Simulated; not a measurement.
Computed with an electronic-structure code on PBE0-D4/def2-TZVP structures; ΔE is electronic, products minus reactants. CBS: MP2 limit from def2 TZ/QZ plus the TZ coupled-cluster correction, frozen cores. DFT in def2-TZVPP. HSE06 is defined as in plane-wave codes. Elements past krypton have def2 core potentials. For In outer-core shells are correlated without core-valence functions, which leaves a few kJ/mol of doubt a bond. One conformer a species, not always the lowest.

Reaction (redistribution): `C[O][Al]([OH])[O][SiH3]` + `[OH][In]([F])[F]` → `C[O][Al]([OH])[OH]` + `[F][In]([F])[O][SiH3]`

| level | ΔE (kJ/mol) | difference from CCSD(T)/CBS |
| --- | --- | --- |
| revPBE-D4 | 16.9 | 6.3 |
| HSE06-D4 | 14.4 | 3.8 |
| BHLYP-D4 | 13.8 | 3.2 |
| ωB97X-V | 12.8 | 2.2 |
| B2PLYP | 13.5 | 2.9 |
| PBE-QIDH | 11.8 | 1.2 |
| PBE | 15.1 | 4.5 |
| BLYP | 16.4 | 5.8 |
| r2SCAN | 14.5 | 3.9 |
| LC-ωPBE | 12.2 | 1.6 |
| HF/def2-SVP | 10.2 | -0.4 |
| CCSD/def2-SVP | 9.7 | -0.9 |
| MP2/def2-TZVPP | 10.8 | 0.2 |
| CCSD(T)/def2-TZVPP | 11.4 | 0.8 |
| MP2/def2-QZVPP | 10.2 | -0.4 |
| CCSD/CBS(def2) | 10.7 | 0.1 |
| CCSD(T)/CBS | 10.6 | 0 |

Largest T1 diagnostic among the species: 0.018.

Leaving LDA and LC-ωPBE aside and taking each functional with its dispersion term where it has one, the values, not all of them listed here, spread over 5.7 kJ/mol, from PBE-QIDH to BLYP-D4.

CCSD(T)/CBS has its own doubt, a few kJ/mol and more with outer-core shells, so smaller differences from it don't rank the levels.

Wall-clock times of runs on species here (5 to 13 atoms): revPBE-D4/def2-TZVPP single point (4 runs), 0.9 to 2.5 s each on 2 to 4 threads, plus one NVIDIA H100 GPU for one of the runs; PBE0-D4/def2-TZVP vibrational analysis (4 runs), 32 s to 1.9 min each on 2 to 4 threads, plus one NVIDIA H100 GPU for one of the runs. They ran on various AMD EPYC and Arm Neoverse processors. The hosts and some GPUs were shared, so the times are rough. The program was a development build.
